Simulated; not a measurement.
Species: the neptunium ion Np+. Configuration: [Rn] 5f(up 3.5, down 0.5) 6d(up 0.5, down 0.5) 7s(up 0.5, down 0.5) (fractional occupations, a model configuration).

Calculated with a radial shooting solver on a logarithmic mesh with Libxc functionals: scalar-relativistic Kohn-Sham, PBE, spin-polarised, spherical densities, point nucleus.

Energy parts (hartree):
| part | energy |
|---|---|
| total | -28767.1206 |
| kinetic | 34041.1332 |
| electron-nucleus | -72989.4996 |
| Hartree | 10662.3088 |
| exchange-correlation | -481.0630 |

Orbitals (lengths in bohr, moments of r in powers of bohr; r(max) is where P^2 peaks; r(90%) holds 90 % of the orbital's charge):
[
 {"orbital": "1s up", "occ.": "1", "eigenvalue (hartree)": "-4381.853", "r(max)": "0.007952", "r(90%)": "0.0249"},
 {"orbital": "1s down", "occ.": "1", "eigenvalue (hartree)": "-4381.853", "r(max)": "0.007952", "r(90%)": "0.0249"},
 {"orbital": "2s up", "occ.": "1", "eigenvalue (hartree)": "-822.8931", "r(max)": "0.04745", "r(90%)": "0.0881"},
 {"orbital": "2s down", "occ.": "1", "eigenvalue (hartree)": "-822.8929", "r(max)": "0.04745", "r(90%)": "0.0881"},
 {"orbital": "2p up", "occ.": "3", "eigenvalue (hartree)": "-680.5168", "r(max)": "0.04071", "r(90%)": "0.0862"},
 {"orbital": "2p down", "occ.": "3", "eigenvalue (hartree)": "-680.5166", "r(max)": "0.04071", "r(90%)": "0.0862"},
 {"orbital": "3s up", "occ.": "1", "eigenvalue (hartree)": "-208.7105", "r(max)": "0.1344", "r(90%)": "0.214"},
 {"orbital": "3s down", "occ.": "1", "eigenvalue (hartree)": "-208.7001", "r(max)": "0.1344", "r(90%)": "0.214"},
 {"orbital": "3p up", "occ.": "3", "eigenvalue (hartree)": "-169.3196", "r(max)": "0.1376", "r(90%)": "0.224"},
 {"orbital": "3p down", "occ.": "3", "eigenvalue (hartree)": "-169.3087", "r(max)": "0.1376", "r(90%)": "0.224"},
 {"orbital": "3d up", "occ.": "5", "eigenvalue (hartree)": "-135.8601", "r(max)": "0.1125", "r(90%)": "0.211"},
 {"orbital": "3d down", "occ.": "5", "eigenvalue (hartree)": "-135.8517", "r(max)": "0.1125", "r(90%)": "0.211"},
 {"orbital": "4s up", "occ.": "1", "eigenvalue (hartree)": "-53.73639", "r(max)": "0.2992", "r(90%)": "0.450"},
 {"orbital": "4s down", "occ.": "1", "eigenvalue (hartree)": "-53.72957", "r(max)": "0.2992", "r(90%)": "0.450"},
 {"orbital": "4p up", "occ.": "3", "eigenvalue (hartree)": "-40.88273", "r(max)": "0.3205", "r(90%)": "0.490"},
 {"orbital": "4p down", "occ.": "3", "eigenvalue (hartree)": "-40.87713", "r(max)": "0.3205", "r(90%)": "0.490"},
 {"orbital": "4d up", "occ.": "5", "eigenvalue (hartree)": "-28.18912", "r(max)": "0.3234", "r(90%)": "0.520"},
 {"orbital": "4d down", "occ.": "5", "eigenvalue (hartree)": "-28.18299", "r(max)": "0.3235", "r(90%)": "0.520"},
 {"orbital": "4f up", "occ.": "7", "eigenvalue (hartree)": "-14.80786", "r(max)": "0.2804", "r(90%)": "0.538"},
 {"orbital": "4f down", "occ.": "7", "eigenvalue (hartree)": "-14.79792", "r(max)": "0.2805", "r(90%)": "0.537"},
 {"orbital": "5s up", "occ.": "1", "eigenvalue (hartree)": "-12.21772", "r(max)": "0.6205", "r(90%)": "0.921"},
 {"orbital": "5s down", "occ.": "1", "eigenvalue (hartree)": "-12.18337", "r(max)": "0.6200", "r(90%)": "0.920"},
 {"orbital": "5p up", "occ.": "3", "eigenvalue (hartree)": "-8.23136", "r(max)": "0.6904", "r(90%)": "1.05"},
 {"orbital": "5p down", "occ.": "3", "eigenvalue (hartree)": "-8.18505", "r(max)": "0.6896", "r(90%)": "1.04"},
 {"orbital": "5d up", "occ.": "5", "eigenvalue (hartree)": "-4.09582", "r(max)": "0.7794", "r(90%)": "1.25"},
 {"orbital": "5d down", "occ.": "5", "eigenvalue (hartree)": "-4.03702", "r(max)": "0.7779", "r(90%)": "1.25"},
 {"orbital": "5f up", "occ.": "3.5", "eigenvalue (hartree)": "-0.40849", "r(max)": "1.019", "r(90%)": "2.24"},
 {"orbital": "5f down", "occ.": "0.5", "eigenvalue (hartree)": "-0.34827", "r(max)": "1.018", "r(90%)": "2.32"},
 {"orbital": "6s up", "occ.": "1", "eigenvalue (hartree)": "-2.08962", "r(max)": "1.316", "r(90%)": "2.03"},
 {"orbital": "6s down", "occ.": "1", "eigenvalue (hartree)": "-2.02742", "r(max)": "1.318", "r(90%)": "2.05"},
 {"orbital": "6p up", "occ.": "3", "eigenvalue (hartree)": "-1.12902", "r(max)": "1.574", "r(90%)": "2.55"},
 {"orbital": "6p down", "occ.": "3", "eigenvalue (hartree)": "-1.08193", "r(max)": "1.582", "r(90%)": "2.58"},
 {"orbital": "6d up", "occ.": "0.5", "eigenvalue (hartree)": "-0.29879", "r(max)": "2.275", "r(90%)": "4.41"},
 {"orbital": "6d down", "occ.": "0.5", "eigenvalue (hartree)": "-0.27953", "r(max)": "2.330", "r(90%)": "4.58"},
 {"orbital": "7s up", "occ.": "0.5", "eigenvalue (hartree)": "-0.35155", "r(max)": "3.247", "r(90%)": "5.29"},
 {"orbital": "7s down", "occ.": "0.5", "eigenvalue (hartree)": "-0.34169", "r(max)": "3.297", "r(90%)": "5.39"}
]

The highest occupied level is 6d down at -7.606 eV. The density falls to 0.001 e/bohr^3 at r = 4.74 bohr. Spin moment in Bohr magnetons: 3. Summed over all electrons, <r^2> = 78.73 bohr^2, which gives a Langevin (diamagnetic) susceptibility term of -62.4 x 10^-6 cm^3/mol.

Run time: the run behind this took 0.53 s of wall time on one thread (processor not recorded).
